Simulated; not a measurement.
Reactions of CH7BN2Si (`BN[SiH]1CN1`).

Isolated molecules relaxed with PBE0-D4/def2-TZVP; ΔE leaves out vibrations. CBS: MP2 limit from def2 TZ/QZ plus the TZ coupled-cluster correction, frozen cores. This one scheme is used for every species, atoms too. Open shells (•) are unrestricted, without spin–orbit coupling. Spin–orbit coupling would lower the free atoms: a little for B, C, Si. One conformer a species, not always the lowest.

(1) Order these by ΔE at CCSD(T)/CBS, lowest first. (Estimate.)
A. `BN[SiH]1CN1` → `CN1BN[SiH2]1`
B. `BN[SiH]1CN1` + HCl → `Cl[SiH]1CN1` + `BN`
C. `BN[SiH]1CN1` + `[BH2][AlH][OH]` → `B[O][AlH][BH2]` + `N[SiH]1CN1`
D. `BN[SiH]1CN1` → B• + C• + 7 H• + 2 N• + Si•
E. `BN[SiH]1CN1` + `CBS` → `BSBC` + `N[SiH]1CN1`
F. `BN[SiH]1CN1` + `C=C=N` → `BN=C=C` + `N[SiH]1CN1`
G. `BN[SiH]1CN1` + CH₃SH → `SC[SiH]1CN1` + `BN`

Largest T1 diagnostic: 0.017, for `BN=C=C`.

Results:

(1) A (-161.8 kJ/mol), B (-43.5 kJ/mol), C (-3.3 kJ/mol), F (+14.3 kJ/mol), G (+50.0 kJ/mol), E (+64.8 kJ/mol), D (+4370.9 kJ/mol).

Wall times of runs on species here (2 to 12 atoms): PBE0-D4/def2-TZVP relaxation (14 runs), 0.65 to 43 s each; PBE0-D4/def2-TZVP vibrational analysis (11 runs), 1.5 s to 2.3 min each. They ran on 2 to 4 threads of various Arm Neoverse and Intel Xeon processors (where recorded). Some hosts were shared, and the program was a development build.
